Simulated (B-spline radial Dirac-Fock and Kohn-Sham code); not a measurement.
## Internal conversion coefficients of Fl at 271 keV

Z = 114 (flerovium), transition energy 271 keV. Calculated with a B-spline atomic structure program, using a Dirac-Hartree-Slater potential of the neutral atom with a Latter tail (no hole, which puts coefficients of high multipoles low close above an edge), finite nucleus with surface currents. Subshells that would emit electrons below 1 keV are left out.

| subshell | electron energy (keV) | E1 | E5 | M3 | M4 | M5 |
| --- | --- | --- | --- | --- | --- | --- |
| K | 69.38 | 0.0546 | 0.175 | 12.7 | 11.0 | 9.35 |
| L1 | 229.55 | 0.00867 | 20.8 | 19.9 | 65.1 | 219 |
| L2 | 230.45 | 0.00598 | 187 | 4.86 | 19.1 | 74.6 |
| L3 | 242.57 | 0.00225 | 24.4 | 11.4 | 93.7 | 614 |
| M1 | 259.81 | 0.00209 | 9.52 | 6.44 | 24.4 | 95.4 |
| M2 | 260.28 | 0.00151 | 73.3 | 1.67 | 7.28 | 31.6 |
| M3 | 263.23 | 0.000634 | 8.86 | 4.02 | 36.3 | 262 |
| M4 | 264.01 | 3.66e-05 | 8.89 | 0.0889 | 1.02 | 9.21 |
| M5 | 264.50 | 3.46e-05 | 3.27 | 0.0278 | 1.25 | 20.3 |
| N1 | 267.76 | 0.000613 | 3.27 | 2.02 | 7.96 | 32.3 |
| N2 | 268.00 | 0.000437 | 23.8 | 0.524 | 2.34 | 10.5 |
| N3 | 268.84 | 0.000189 | 2.83 | 1.27 | 11.8 | 87.2 |
| N4 | 269.23 | 1.28e-05 | 3.38 | 0.0332 | 0.388 | 3.56 |
| N5 | 269.36 | 1.21e-05 | 1.24 | 0.0103 | 0.475 | 7.88 |
| N6 | 269.87 | 1.19e-07 | 0.00967 | 4.81e-05 | 0.00194 | 0.0403 |
| N7 | 269.91 | 1.44e-07 | 0.00986 | 2.02e-06 | 0.000339 | 0.0273 |
| total |  | 0.0775 | 384 | 66.5 | 291 | 1530 |

Question: For a pure M3 transition, what fraction of decays emits a photon?

Answer: 1/(1 + α) = 0.0148 with the total α = 66.5; the total includes the outer subshells that are not listed.
